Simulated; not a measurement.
Reactions of `CC1=CC(C(F)(F)F)=[O+][Ti-]([OH])([F])([F])[O]1`.

Program: an electronic-structure code. Geometries: PBE0-D4/def2-TZVP. ΔE: electronic, gas phase. CCSD(T)/CBS adds triple-zeta CCSD(T) − MP2 to the extrapolated MP2 energy (def2 sets, frozen cores). This one scheme is used for every species. Double bonds are as drawn, so ΔE can hold a change between cis and trans. DFT in def2-TZVPP. B3LYP here is the variant with VWN-RPA as its local correlation; programs differ in this. For Br, Se, Ti outer-core shells are correlated without core-valence functions, which leaves a few kJ/mol of doubt a bond. Scalar relativity is left out up to krypton. Each species was taken in one conformer, which may not be the lowest.

```csv
reaction,PBE-D4 (kJ/mol),B3LYP-D4 (kJ/mol),CCSD(T)/CBS(def2) (kJ/mol)
`CC1=CC(C(F)(F)F)=[O+][Ti-]([OH])([F])([F])[O]1` + H₂O → `CC1=CC(C(F)(F)F)=[O+][Ti-]([OH])([OH])([F])[O]1` + H–F,48,48,43
`CC1=CC(C(F)(F)F)=[O+][Ti-]([OH])([F])([F])[O]1` + `[F][Ti]([F])([F])[Br]` → `[OH][Ti]([F])([F])[Br]` + `CC1=CC(C(F)(F)F)=[O+][Ti-]([F])([F])([F])[O]1`,-6,-8,-9
`CC1=CC(C(F)(F)F)=[O+][Ti-]([OH])([F])([F])[O]1` + `O[Si@H](F)C[Si@H](O)F` → `CC1=CC(C(F)(F)F)=[O+][Ti-]([F])([F])([F])[O]1` + `O[SiH](O)C[SiH](O)F`,-14,-9,-3
`CC1=CC(C(F)(F)F)=[O+][Ti-]([OH])([F])([F])[O]1` + H–F → `CC1=CC(C(F)(F)F)=[O+][Ti-]([F])([F])([F])[O]1` + H₂O,-47,-45,-40
`CC1=CC(C(F)(F)F)=[O+][Ti-]([OH])([F])([F])[O]1` + `C[Se][Ti]([Cl])([Cl])[Cl]` → `C[Se][Ti]([OH])([F])[F]` + `CC1=CC(C(F)(F)F)=[O+][Ti-]([Cl])([Cl])([Cl])[O]1`,13,15,25
`CC1=CC(C(F)(F)F)=[O+][Ti-]([OH])([F])([F])[O]1` + `Cl[SiH]1C[Se]1` → `CC1=CC(C(F)(F)F)=[O+][Ti-]([F])([F])([Cl])[O]1` + `O[SiH]1C[Se]1`,-16,-21,-17
`CC1=CC(C(F)(F)F)=[O+][Ti-]([OH])([F])([F])[O]1` + `[OH][Ti]([F])([F])[F]` → `CC1=CC(C(F)(F)F)=[O+][Ti-]([F])([F])([F])[O]1` + `[OH][Ti]([OH])([F])[F]`,1,1,0
`CC1=CC(C(F)(F)F)=[O+][Ti-]([OH])([F])([F])[O]1` + HCl → `CC1=CC(C(F)(F)F)=[O+][Ti-]([F])([F])([Cl])[O]1` + H₂O,-24,-22,-23
`CC1=CC(C(F)(F)F)=[O+][Ti-]([OH])([F])([F])[O]1` + `C/C(Cl)=C/CO` → `CC1=CC(C(F)(F)F)=[O+][Ti-]([OH])([OH])([F])[O]1` + `C/C(Cl)=C/CF`,45,42,43
`CC1=CC(C(F)(F)F)=[O+][Ti-]([OH])([F])([F])[O]1` + HCl → `CC1=CC(C(F)(F)F)=[O+][Ti-]([OH])([F])([Cl])[O]1` + H–F,20,21,13
```

Largest T1 diagnostic: 0.025, for `C[Se][Ti]([Cl])([Cl])[Cl]`.

Wall-clock times of runs on species here (2 to 20 atoms): PBE0-D4/def2-TZVPP single point (21 runs), 0.15 to 12 s each on 2 to 11 threads, plus one NVIDIA H100 GPU for 11 of the runs; B3LYP-D4/def2-TZVPP single point (21 runs), 0.25 to 16 s each on 2 to 11 threads, plus one NVIDIA H100 GPU for 11 of the runs; PBE0-D4/def2-TZVP relaxation (21 runs), 0.65 to 65 s each on 2 to 11 threads, plus one NVIDIA H100 GPU for 12 of the runs; PBE0-D4/def2-TZVP vibrational analysis (11 runs), 0.8 s to 5.8 min each on 2 to 4 threads, plus one NVIDIA H100 GPU for 2 of the runs. They ran on various AMD EPYC, Arm Neoverse and Intel Xeon processors (where recorded). Some hosts and some GPUs were shared, so the times are rough. The program was a development build.
